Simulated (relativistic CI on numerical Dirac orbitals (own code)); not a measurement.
Calculated at this level of theory: Dirac-Coulomb-Breit CI, separate exchange-only KLI orbitals for each configuration, model QED (radiative potential, 1s self-energy scaled to tabulated hydrogen-like ionisation energies), unscaled Slater integrals (own radial code, finite nucleus).

Configurations in the expansion (outside the closed core [Kr] 4d10 4f14): 5s2.5p6.5d5, 5s2.5p6.5d4.5f, 5s2.5p5.5d6, 5s2.5p6.5d4.6s, 5s2.5p6.5d4.5g, 5s2.5p5.5d5.5f, 5s.5p6.5d6, 5s2.5p6.5d4.6p, 5s2.5p6.5d3.5f.6s, 5s2.5p5.5d5.5g, 5s.5p6.5d5.5f, 5s2.5p6.5d3.6s.6p, 5s2.5p6.5d4.6d, 5s2.5p6.5d4.7s, 5s2.5p6.5d3.6s2, 5s2.5p6.5d2.5f.6s2, 5s2.5p6.5d2.5g.6s2, 5s2.5p5.5d3.5f.6s2, 5p6.5d7, 5p5.5d8, 5p5.5d7.5f. Double excitations out of closed p, d and f shells are left out; levels of such configurations are missing from the list, as are those of other unlisted configurations, and high levels can miss mixing partners. These lack a partner that the ground configuration has and come out too high: 5s2.5p5.5d5.5g.

At this charge energies of transitions that change n are usually good to better than 1 %, and those within a shell (Δn = 0) to a few per cent. Terms inside the open d or f shell come out 10 to 20 % too wide with unscaled integrals.

Outline of the computed level scheme of Lr XXXI. Lowest level of each configuration: 5s2.5p6.5d5 2D_5/2 at 0.000 eV; 5s2.5p5.5d6 4G°_11/2 at 156.100 eV; 5s2.5p6.5d4.5f 4G°_5/2 at 164.102 eV.

Some strong electric-dipole decays among the lowest 45 levels: 5s2.5p5.5d6 2P°_3/2 → 5s2.5p6.5d5 2D_5/2 (7.0e+10 s⁻¹); 5s2.5p6.5d4.5f 4G°_5/2 → 5s2.5p6.5d5 2D_5/2 (4.5e+10 s⁻¹); 5s2.5p5.5d6 4D°_7/2 → 5s2.5p6.5d5 2D_5/2 (3.4e+10 s⁻¹); 5s2.5p5.5d6 4D°_7/2 → 5s2.5p6.5d5 2D_5/2 (1.7e+10 s⁻¹).

LS names give the leading component of a level, which can be under half, so a name can repeat, a term be missing and a line seem to break the LS rules.

Timing: the run behind this needed 18 s (wall time) on one thread of Arm Neoverse V2. The host was shared with other jobs, which can slow a run.
